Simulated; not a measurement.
Trial structure: [TeO3F]−, start shape: square planar, trans F/O, O/O.

```xyz
5

Te    -0.0221     0.0000     0.0000
F      1.8669     0.0000     0.0000
O     -0.0221     1.7785     0.0000
O     -1.8006     0.0000     0.0000
O     -0.0221    -1.7785     0.0000
```
Charge -1, spin multiplicity 1.

Where does a relaxation with PBE0-D3(BJ)/def2-TZVPD with def2 ECPs, restricted take it?

After 5 energy evaluations the energy has fallen by 13.0 kcal/mol and the intended bonds are there, in a shape that is four-coordinate with largest angles of 180° and 164°, trans F/O, O/O. The end point (C2v): first-order saddle, 193i cm⁻¹. The lowest imaginary mode moves mainly O4, F2, O3, O5. The symmetry of the start probably held the run here.
Pushed off the saddle, the structure relaxes by a further 56.0 kcal/mol and now the bonds are those of the previous point, in a shape that is four-coordinate with largest angles of 116° and 116° (now against before: F–Te 1.91 against 2.01 Å; the formerly trans F–Te–O angle closing by 78°). The end point (C3v): minimum.

Final geometry:
```xyz
5

Te    -0.1310     0.0000    -0.1038
F      1.3656     0.0000     1.0864
O      0.1339     1.5176    -1.0125
O     -1.5023     0.0000     1.0445
O      0.1339    -1.5176    -1.0125
```

Bonds are judged by distance (1.2 times the sum of covalent radii, 1.32 for bridging hydrogen, 1.5 where pieces are held stiffly; atoms across a flat four-ring of two O, N, S or halogen bridges, and doubly bridged s-block atoms, are not joined).
